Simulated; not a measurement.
GeH8InN2PSiTe, SMILES `[NH2][In]([NH2])[Te][SiH]1[PH][GeH2]1`. Total charge 0; spin multiplicity 1. In, Te: def2 effective core potential.

```
atom    x (Å)    y (Å)    z (Å)
  N1   2.4241   1.4400   2.5749
 In2   1.1906   0.7714   1.1212
  N3  -0.7970   0.6937   1.4920
 Te4   2.3244   0.0305  -1.2056
 Si5   0.3450  -1.1385  -2.1291
  P6  -1.1304  -2.3858  -0.9503
 Ge7  -1.8693  -0.4729  -2.1728
  H8   2.0835   1.3854   3.5245
  H9   3.3781   1.1107   2.5498
 H10  -1.1151   1.2638   2.2645
 H11  -1.4078   0.8532   0.7032
 H12   0.7816  -1.8349  -3.3654
 H13  -0.9883  -1.5633   0.2048
 H14  -2.4092   0.6457  -1.2751
 H15  -2.8100  -0.7989  -3.3367
```

**Question.** List the harmonic frequencies (cm⁻¹, unscaled) at PBE0-D4/def2-TZVP. (An estimate is asked.)

**Answer.** The program gave: 18, 45, 53, 76, 99, 117, 122, 136, 186, 230, 237, 271, 296, 376, 389, 395, 437, 457, 488, 517, 587, 599, 612, 677, 700, 742, 769, 801, 845, 1552, 1558, 2150, 2169, 2222, 2373, 3551, 3565, 3653, 3668.

**Question.** Is this a minimum?

**Answer.** Yes, all 39 modes are real.

**Question.** Give the ideal-gas thermochemistry at 298.15 K and 1 bar (rigid rotor, harmonic oscillator; point group C1, symmetry number 1).

**Answer.** Zero-point energy 225.7 kJ/mol; H(298) − E = 266.2 kJ/mol; entropy 535.9 J/(mol·K), of which translation 183.9, rotation 138.9, vibration 213.1; G(298) − E = 106.4 kJ/mol. Modes under 100 cm⁻¹ are hindered rotations or soft bends, so the harmonic entropy is rough.

Wall times of runs on this molecule (15 atoms): PBE0-D4/def2-TZVP relaxation, 2.7 min; PBE0-D4/def2-TZVP vibrational analysis, 3.6 min. They ran on one NVIDIA H100 GPU, with 4 threads of AMD EPYC 7R13. The hosts and some GPUs were shared, and the program was a development build.
